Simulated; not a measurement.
`C[B-]1(F)OC(C(F)(F)F)=CC(C(F)(F)F)=[O+]1` at its PBE0-D4/def2-TZVP geometry, where that method's forces vanish. Charge 0, multiplicity 1.

```xyz
20

C    -1.1670   -2.4612    0.9228
B    -1.1393   -1.0528    0.2262
F    -2.2957   -0.5721   -0.3188
O    -0.0969   -1.0274   -0.9250
C     0.5252    0.0297   -1.2214
C     1.3111   -0.0584   -2.5311
F     0.4940   -0.3492   -3.5345
F     1.9221    1.0920   -2.8042
F     2.2323   -1.0122   -2.4405
C     0.5704    1.1664   -0.4328
C    -0.0119    1.0488    0.8176
C     0.1508    2.1434    1.8740
F     0.8208    1.6661    2.9179
F    -1.0392    2.5600    2.2859
F     0.8181    3.1870    1.3872
O    -0.6611    0.0434    1.2172
H    -1.8838   -2.4640    1.7477
H    -0.1930   -2.7512    1.3243
H    -1.4795   -3.2311    0.2129
H     1.1225    2.0429   -0.7254
```

(1) What forces (eV/Å) does ωB97M-V/def2-TZVPP give on these atoms? (Best estimate.)

## Answers

(1) The calculation gave: 
```
C1  -0.016 -0.088  0.040
B2   0.015 -0.207  0.107
F3  -0.192  0.095 -0.098
O4   0.057 -0.116 -0.070
C5   0.011  0.100  0.048
C6  -0.081 -0.012  0.113
F7  -0.154 -0.051 -0.168
F8   0.106  0.212 -0.038
F9   0.156 -0.167  0.031
C10  0.082  0.159 -0.058
C11  0.049  0.028 -0.097
C12 -0.030 -0.109 -0.082
F13  0.119 -0.096  0.173
F14 -0.215  0.065  0.064
F15  0.122  0.182 -0.099
O16  0.000 -0.008  0.147
H17  0.045  0.004 -0.052
H18 -0.054  0.025 -0.026
H19  0.020  0.051  0.042
H20 -0.040 -0.064  0.022
```

Wall-clock times of runs on this molecule (20 atoms): wB97M-V/def2-TZVPP single point, 6.5 s; PBE0-D4/def2-TZVPP single point, 7 s; B97M-V/def2-TZVPP single point, 7.5 s; PBE0-D4/def2-TZVP relaxation, 41 s. They ran on one NVIDIA H100 GPU, with 11 threads of AMD EPYC 7R13. The hosts were shared, so the times are rough. The program was a development build.
